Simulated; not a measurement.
Problem. These are the eigenvalues of the occupied orbitals of an atom or ion with whole-number occupations (eV). Calculated with a radial shooting solver on a logarithmic mesh with Libxc functionals: Dirac Kohn-Sham, PBE, spin-unpolarised, spherical densities, finite nucleus; Fermi nuclear charge, rms radius of each element as measured or else 0.836 A^(1/3) + 0.57 fm.

1s1/2: -109407.4
2s1/2: -26144.52
2p1/2: -25627.22
2p3/2: -22584.33

Which element is it, and in what charge state? The configuration may be excited. Open shells, if any, fill j = l - 1/2 first.

Solution. Z = 87, francium, charge +78: Fr78+ in [He] 2s2 2p5. The list shows which subshells hold electrons but not how many an open one holds; the 1s level, -4020.6 hartree, gives Z - s = 89.7 by -(Z - s)^2/2, which with screening and relativity narrows Z to a few neighbours, and the depths of the outer levels then fix element, charge and occupations together.

Cost: the calculation behind this took 0.04 s of wall time on one thread (processor not recorded).
